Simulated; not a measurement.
Relaxations of different proposals for one formula. H6O2Si2, drawn as O[SiH](O)[SiH3]. Multiplicity 1 throughout.

Start A:

```xyz
10

O     -0.5270    -0.4991    -1.9708
Si     0.1047     0.5067    -0.7323
O      1.8002     0.6746    -0.9394
Si    -0.3156    -0.4176     1.2569
H     -1.4981    -0.5463    -1.7830
H     -0.5340     1.8300    -0.8001
H      2.1911     0.3115    -0.1051
H     -1.0400    -1.6824     1.0636
H     -1.1355     0.5018     2.0596
H      0.9542    -0.6792     1.9506
```
Charge 0, spin multiplicity 1.

The numbers are results of PBE/def2-TZVP, restricted, not measurements.

|  | start | first stationary point | final structure | point group; torsions H5-O1-Si2-Si4, Si4-Si2-O3-H7, O1-Si2-Si4-H8 (°) | ΔE (kcal/mol) |
|---|---|---|---|---|---|
| A | torsions set: H5-O1-Si2-Si4 = 60 deg, Si4-Si2-O3-H7 = 0 deg, O1-Si2-Si4-H8 = 0 deg | minimum | same bonds | Cs; -43, 43, -56 | 1.0 |
| B | flat 2D drawing with 0.05 A of noise | minimum | same bonds | Cs; 161, -157, -179 | 1.3 |
| C | torsions set: H5-O1-Si2-Si4 = 60 deg, Si4-Si2-O3-H7 = 60 deg, O1-Si2-Si4-H8 = 60 deg | saddle of unresolved order (C1; mode on H; against the end: another conformation, H–O–Si–O torsions 60/140° against 81°) | same bonds | Cs; -43, 43, 63 | 1.0 |
| D | torsions set: H5-O1-Si2-Si4 = 60 deg, Si4-Si2-O3-H7 = 180 deg, O1-Si2-Si4-H8 = -120 deg | minimum | same bonds | C1; 120, 179, 178 | 1.3 |
| E | torsions set: H5-O1-Si2-Si4 = 0 deg, Si4-Si2-O3-H7 = -120 deg, O1-Si2-Si4-H8 = -60 deg | minimum | same bonds | C1; -52, -172, -61 | 0.0 |

A symmetric start tends to keep its symmetry and may stop on a saddle point; such points were followed down their imaginary modes. ΔE is the electronic energy of the final structure above the lowest one found. Bonds are judged by distance (1.2 times the sum of covalent radii, 1.32 for bridging hydrogen, 1.5 where pieces are held stiffly; atoms across a flat four-ring of two O, N, S or halogen bridges, and doubly bridged s-block atoms, are not joined). These are local relaxations, not a global search.
